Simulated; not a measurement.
## One elementary step

Start structure (C2H8OSi, singlet), relaxed at PBE0-D4/def2-TZVP:

```csv
atom,x (Å),y (Å),z (Å)
Si1,-0.7309,-0.0310,0.7747
C2,0.8821,-0.8461,1.2312
O3,-1.0023,-0.0343,-0.8489
C4,-0.2080,0.6890,-1.7562
H5,0.7935,0.2533,-1.8522
H6,-1.8780,-0.7621,1.3664
H7,-0.7181,1.3776,1.2711
H8,1.7360,-0.3117,0.8072
H9,0.9146,-1.8800,0.8796
H10,1.0027,-0.8532,2.3184
H11,-0.1023,1.7390,-1.4555
H12,-0.6892,0.6595,-2.7356
```

The step: C₂H₈OSi (CO[SiH2]C) → CH₄OSi ([CH2][O][SiH2]) + CH₄; bonds formed: C2–H5; bonds broken: Si1–C2, C4–H5. Computed with an electronic-structure code (basis: def2-TZVPP and def2-QZVPP); correlated methods freeze the cores. Extrapolation: Hartree–Fock as exp(−7.88 √X), correlation as X^−2.97. Energies below are by CCSD(T) at an estimated basis limit (MP2 extrapolated from triple and quadruple zeta, plus CCSD(T) − MP2 in triple zeta).

Q: What are the electronic barrier and the energy of the step, from the start structure to the end structure? (An estimate is asked for; the value comes from the calculation.)

A: Computed: Barrier 427.5 kJ/mol; step energy 344.2 kJ/mol (uphill); reverse barrier, their difference, 83.3 kJ/mol. Barrier and step energy count from the start structure, the reverse barrier from the end structure.

The saddle point: One imaginary mode of 1087i cm⁻¹.
```json
{"pair": "C2–H5", "start (Å)": "3.27", "saddle (Å)": "1.28", "end (Å)": "1.09"}
{"pair": "Si1–C2", "start (Å)": "1.86", "saddle (Å)": "2.71", "end (Å)": "3.93"}
{"pair": "C4–H5", "start (Å)": "1.10", "saddle (Å)": "1.49", "end (Å)": "2.88"}
```

Zero-point energy (harmonic, PBE0-D4): ZPE is 252.1 kJ/mol at the start and 234.7 kJ/mol at the saddle, so the barrier goes from 427.5 to 410.1 kJ/mol.

The T1 diagnostic stays at or below 0.033. The T1 diagnostic is large here, which may signal multireference character or strong orbital relaxation, so CCSD(T) is less sure. The restricted Hartree–Fock reference is unstable towards an unrestricted one at one or more of these structures. A large double-excitation amplitude points to some diradical character; no triplet was computed.

Labels in which every atom is bracketed show which atoms are joined, not bond orders.

For scale, one of the runs: CCSD(T)/def2-TZVPP, 247 basis functions, launched by `dft run in.yaml --threads 4 --pin off --events-out ev --progress --plain --max-ram 9574MiB`. The run took 3.6 min on 4 CPU threads of an Intel Xeon (shared host), with 5.1 GiB of host memory at its peak.
